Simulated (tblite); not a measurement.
C₆H₁₁NOSi.
Structure used (GFN2-xTB), in Å, numbered top down from 1:
```
atom  x, y, z in Å
C1    -3.3352    0.4969    0.0034
C2    -2.4419   -0.6215   -0.5242
N3    -1.0897   -0.5033   -0.0329
C4    -0.0348   -0.2167   -0.8388
O5    -0.1385   -0.1103   -2.0489
C6     1.2494   -0.0437   -0.1494
C7     1.6947   -0.4754    1.0408
C8     3.1157    0.0036    1.1267
Si9    2.8985    0.7444   -0.6520
H10   -3.4024    0.4564    1.0893
H11   -4.3358    0.3993   -0.4085
H12   -2.9326    1.4647   -0.2855
H13   -2.3746   -0.5738   -1.6135
H14   -2.8498   -1.5969   -0.2354
H15   -0.9512   -0.5230    0.9642
H16    1.1953   -1.0675    1.7962
H17    3.8310   -0.8091    1.2485
H18    3.2777    0.6985    1.9504
H19    2.9365    2.2020   -0.7433
H20    3.6825    0.0861   -1.6901
```

Level: GFN2-xTB in tblite, geometry and Hessian alike; calculated harmonic values, unscaled, isolated species. This tight-binding method is rough: wavenumbers can miss measured ones by several per cent, in bad cases by 10 to 20. Modes of hydrogen on silicon can be 10 to 20 % off. One conformer, not necessarily the lowest.

Harmonic wavenumbers (cm⁻¹): 26.2, 51.3, 66.9, 113.2, 175.0, 199.9, 247.3, 268.0, 320.9, 416.6, 442.2, 447.3, 474.7, 513.0, 605.9, 628.7, 677.7, 695.6, 733.8, 750.0, 780.4, 812.1, 843.2, 927.7, 1003.2, 1051.5, 1055.1, 1085.1, 1125.3, 1160.7, 1181.7, 1212.2, 1220.6, 1248.0, 1327.6, 1404.3, 1419.3, 1455.9, 1459.4, 1493.3, 1497.5, 1621.9, 1702.3, 2275.2, 2302.8, 2920.7, 2972.0, 2987.4, 2993.0, 3024.7, 3032.4, 3044.0, 3049.8, 3467.9.

A = 3218, B = 677.9, C = 606.6 MHz; mass 141.061 u (most abundant isotopes); point group C1, symmetry number 1.

Problem. What is the zero-point energy?

Solution. Half the sum of the wavenumbers: 34006 cm⁻¹ = 97.23 kcal/mol.

Problem. What is S at 200 K and 1 bar for an ideal gas of classical rigid rotors and harmonic oscillators?

Solution. Translation 38.79, rotation 28.68, vibration 23.45: S = 90.9 cal/(mol K).

Problem. And Cp and H(200 K) − H(0)?

Solution. Cp = 31.15 cal/(mol K), of which vibrations give 23.20 (their classical limit is 54 R = 107.3); H(200 K) − H(0) = 3.98 kcal/mol without the zero-point energy, 2.39 from vibrations.

Problem. What must be added to the electronic energy to get the Gibbs energy at 200 K and 1 bar?

Solution. ZPE + [H(200 K) − H(0)] − T·S = 97.23 + 3.98 − 18.18 = 83.03 kcal/mol.

Problem. How do the functions run with temperature in this model?

Solution. 
```csv
T (K),S (cal/(mol K)),Cp (cal/(mol K)),H − H(0) (kcal/mol),G − H(0) (kcal/mol),ln q(vib)
150,82.8,25.5,2.56,-9.86,4.27
250,98.5,36.9,5.68,-18.94,7.28
298.15,105.4,42.3,7.58,-23.85,8.71
400,119.4,52.9,12.44,-35.31,11.70
600,144.1,68.9,24.73,-61.72,17.41
900,175.2,84.2,47.89,-109.76,25.40
```

q(vib) and H(0) count from the zero-point level.

Problem. Blend soft modes into free rotors: weight 1/[1 + (100 cm⁻¹/ν̃)⁴] for the oscillator and the rest for a rotor with moment μB/(μ + B), μ = h/(8π²ν), B = 10⁻⁴⁴ kg m². What vibrational entropy results?

Solution. 20.67 cal/(mol K) in place of 23.45, which changes −T·S at 200 K by +0.56 kcal/mol.

Problem. Which modes carry the vibrational entropy at 200 K?

Solution. 26.2 cm⁻¹: 5.31; 51.3 cm⁻¹: 3.98; 66.9 cm⁻¹: 3.46; 113.2 cm⁻¹: 2.45; 175.0 cm⁻¹: 1.66; 199.9 cm⁻¹: 1.43 cal/(mol K); the other 48 give 5.18 together.

Hindered rotation and anharmonicity are outside this model. Other conformers, if any are populated, would add a mixing term that is left out. The structure is chiral; the term R ln 2 for an equal mix with its mirror image is left out.

The GFN2-xTB harmonic vibrations run behind this (20 atoms in its input) took 0.68 s (wall time) on one thread of Arm Neoverse V2. The host was shared with other jobs, which can slow a run.
